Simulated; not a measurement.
Computed with an electronic-structure code on PBE0-D4/def2-TZVP structures; ΔE is electronic, products minus reactants. CCSD(T)/CBS is the MP2 limit (def2-TZVPP, def2-QZVPP) plus CCSD(T) − MP2 in def2-TZVPP, frozen cores. This one scheme is used for every species. Functionals use def2-TZVPP. B3LYP here is the variant with VWN-RPA as its local correlation; programs differ in this. HSE06 is defined as in plane-wave codes. One conformer a species, not always the lowest.

Consider the formal exchange of groups at the Al–H bond: `[F][AlH][O][SiH3]` + `NC1=C(O)C1` → `[NH2][Al]([F])[O][SiH3]` + `OC1=CC1`.

`[F][AlH][O][SiH3]`:

```xyz
8

F     0.283   -0.107    2.880
Al   -0.420   -0.834    1.583
O    -0.145   -0.211    0.058
Si    0.299    0.619   -1.271
H    -1.324   -2.087    1.810
H     1.378   -0.117   -1.980
H    -0.868    0.767   -2.179
H     0.797    1.970   -0.900
```

`NC1=C(O)C1`:

```xyz
10

N    -1.452    1.038    0.521
C    -0.358    0.327    0.101
C     0.257   -0.503   -0.667
O     0.232   -1.292   -1.754
C     0.903   -0.286    0.652
H    -2.107    1.255   -0.216
H    -1.223    1.858    1.062
H     1.107   -1.671   -1.871
H     0.830   -1.048    1.440
H     1.811    0.322    0.732
```

`[NH2][Al]([F])[O][SiH3]`:

Cartesian coordinates in Å:
```
N 1.616 1.738 0.645
Al 0.512 0.438 1.033
F 0.319 0.007 2.609
O -0.341 -0.366 -0.158
Si -1.291 -1.313 -1.073
H 1.800 2.073 -0.286
H 2.151 2.253 1.324
H -1.500 -0.680 -2.402
H -0.652 -2.641 -1.269
H -2.615 -1.508 -0.423
```

`OC1=CC1`:

Z-matrix (Å, degrees):
```
C
C 1 1.475
C 1 1.528 2 50.7
H 1 1.094 2 120.0 3 105.2
H 1 1.094 2 120.0 3 -105.3
O 2 1.327 1 144.6 3 -180.0
H 3 1.074 1 144.3 2 -180.0
H 6 0.962 2 108.6 1 -0.0
```

| level | ΔE (kcal/mol) | difference from CCSD(T)/CBS |
| --- | --- | --- |
| PBE-D4 | -29.9 | 5.5 |
| revPBE-D4 | -29.8 | 5.6 |
| BLYP-D4 | -31.9 | 3.5 |
| r2SCAN-D4 | -33.7 | 1.7 |
| B97M-V | -31.7 | 3.7 |
| B3LYP-D4 | -33.1 | 2.3 |
| r2SCANh-D4 | -33.9 | 1.5 |
| r2SCAN0-D4 | -34.2 | 1.2 |
| HSE06-D4 | -31.4 | 4.0 |
| BHLYP-D4 | -34.7 | 0.7 |
| CAM-B3LYP-D4 | -33.6 | 1.8 |
| ωB97X-V | -32.9 | 2.5 |
| ωB97M-V | -34.1 | 1.3 |
| B2PLYP | -34.2 | 1.2 |
| PBE | -29.9 | 5.5 |
| revPBE | -30.1 | 5.3 |
| BLYP | -31.9 | 3.5 |
| r2SCAN | -33.7 | 1.7 |
| PBE0 | -31.4 | 4.0 |
| B3LYP | -33.0 | 2.4 |
| r2SCANh | -33.9 | 1.5 |
| r2SCAN0 | -34.2 | 1.2 |
| BHLYP | -34.5 | 0.9 |
| CAM-B3LYP | -33.6 | 1.8 |
| LC-ωPBE | -33.0 | 2.4 |
| RPA@PBE/def2-TZVPP | -33.5 | 1.9 |
| HF/def2-SVP | -32.6 | 2.8 |
| MP2/def2-SVP | -31.3 | 4.1 |
| CCSD/def2-SVP | -31.4 | 4.0 |
| HF/def2-TZVPP | -35.7 | -0.3 |
| MP2/def2-TZVPP | -35.3 | 0.1 |
| SCS-MP2/def2-TZVPP | -35.0 | 0.4 |
| CCSD/def2-TZVPP | -35.4 | 0.0 |
| CCSD(T)/def2-TZVPP | -34.9 | 0.5 |
| HF/def2-QZVPP | -35.7 | -0.3 |
| MP2/def2-QZVPP | -35.6 | -0.2 |
| SCS-MP2/def2-QZVPP | -35.4 | 0.0 |
| HF/CBS(def2) | -35.7 | -0.3 |
| MP2/CBS(def2) | -35.8 | -0.4 |
| CCSD/CBS(def2) | -35.9 | -0.5 |
| CCSD(T)/CBS | -35.4 | 0 |

Largest T1 diagnostic among the species: 0.012.

From PBE to PBE0 (25 % exact exchange), in def2-TZVPP and without D4, ΔE moves by −1.5 kcal/mol. Leaving LDA and LC-ωPBE aside and taking each functional with its dispersion term where it has one, the values spread over 4.9 kcal/mol, from BHLYP-D4 to revPBE-D4. LDA lies +1.5 kcal/mol from PBE without D4. At CCSD(T), def2-SVP lies +4.6 kcal/mol from the extrapolated value and def2-TZVPP +0.5 kcal/mol.

CCSD(T)/CBS has its own doubt, a few kJ/mol and more with outer-core shells, so smaller differences from it don't rank the levels.

Wall-clock times of runs on species here (8 to 10 atoms): revPBE-D4/def2-TZVPP single point (4 runs), 1.4 to 2.8 s each on 2 to 4 threads; BHLYP-D4/def2-TZVPP single point (4 runs), 1.8 to 4.2 s each on 2 to 4 threads; r2SCAN-D4/def2-TZVPP single point (4 runs), 3.2 to 7 s each on 2 to 4 threads; r2SCANh-D4/def2-TZVPP single point (4 runs), 3 to 7 s each on 2 to 4 threads; CCSD(T)/def2-QZVPP single point, 15 s on one NVIDIA H100 GPU, with 2 threads; PBE0-D4/def2-TZVP vibrational analysis (4 runs), 63 s to 3.5 min each on 2 to 4 threads. They ran on various AMD EPYC and Arm Neoverse processors. The hosts and some GPUs were shared, so the times are rough. The program was a development build.
